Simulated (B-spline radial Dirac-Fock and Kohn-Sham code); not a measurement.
# Electron momentum distribution of Th²⁶⁺: Compton profiles

System: Th²⁶⁺ in the configuration [Kr] 4d10 4f14 5s2 5p2.

The run's input, task.json:

```json
{"items": [{
  "Z": 90,
  "q": 26,
  "cfg": [[1, 0, 2], [2, 0, 2], [2, 1, 6], [3, 0, 2], [3, 1, 6], [3, 2, 10], [4, 0, 2], [4, 1, 6], [4, 2, 10], [4, 3, 14], [5, 0, 2], [5, 1, 2]],
  "A": 232,
  "rrms": 5.7848,
  "do": ["scatter"],
  "s": [0.0, 0.04, 0.05, 0.06, 0.08, 0.1, 0.13, 0.17, 0.21, 0.28, 0.36, 0.46, 0.6, 0.77, 0.99, 1.28, 1.66, 2.14, 2.76, 3.57, 4.61, 5.95, 7.69],
  "pz": [0, 0.1, 0.14, 0.18, 0.25, 0.34, 0.46, 0.62, 0.84, 1.1, 1.5, 2.1, 2.8, 3.8, 5.2, 7.0, 9.5, 13.0, 18.0, 24.0, 32.0],
  "hv_scatter": [2000, 8047.8, 10000, 17479.3, 20000, 50000, 100000, 1000000]
}]}
```

Launch: `python xray_run.py task.json out`

Calculated with a radial B-spline solver, using the impulse approximation on configuration-average Dirac-Fock orbitals. pz is in atomic units of momentum; subshell profiles are per electron, for a selection of subshells; open shells are spread over both j values by their weights.

```tsv
pz	J total	J 4d3/2	J 5p1/2	J 5p3/2
0	3.480	0.0600	0.142	0.151
0.25	3.471	0.0600	0.142	0.151
0.34	3.464	0.0600	0.142	0.151
0.46	3.451	0.0600	0.142	0.151
0.62	3.428	0.0600	0.141	0.150
0.84	3.387	0.0600	0.140	0.149
1.1	3.325	0.0600	0.138	0.146
1.5	3.211	0.0600	0.131	0.136
2.1	3.017	0.0599	0.110	0.110
2.8	2.799	0.0594	0.0757	0.0701
3.8	2.536	0.0572	0.0339	0.0287
5.2	2.189	0.0494	0.0144	0.0158
7	1.690	0.0335	0.0130	0.0129
9.5	1.117	0.0138	0.00509	0.00366
13	0.6674	0.00347	0.00145	0.00169
18	0.3639	0.00237	0.00113	0.000970
24	0.1978	0.00176	0.000327	0.000209
32	0.1003	0.000709	8.75e-05	0.000114
```

J(0) = 3.480. The 5s1/2 subshell gives the largest part, 12 %.

Mean momentum ⟨p⟩ by subshell (a.u.): 1s1/2 107, 2s1/2 38.0, 2p1/2 49.4, 2p3/2 40.3, 3s1/2 18.9, 3p1/2 22.5, 3p3/2 19.8, 3d3/2 23.8, 3d5/2 22.9, 4s1/2 10.1, 4p1/2 11.4, 4p3/2 10.3, 4d3/2 11.6, 4d5/2 11.3, 4f5/2 12.3, 4f7/2 12.2, 5s1/2 5.67, 5p1/2 6.17, 5p3/2 5.76.
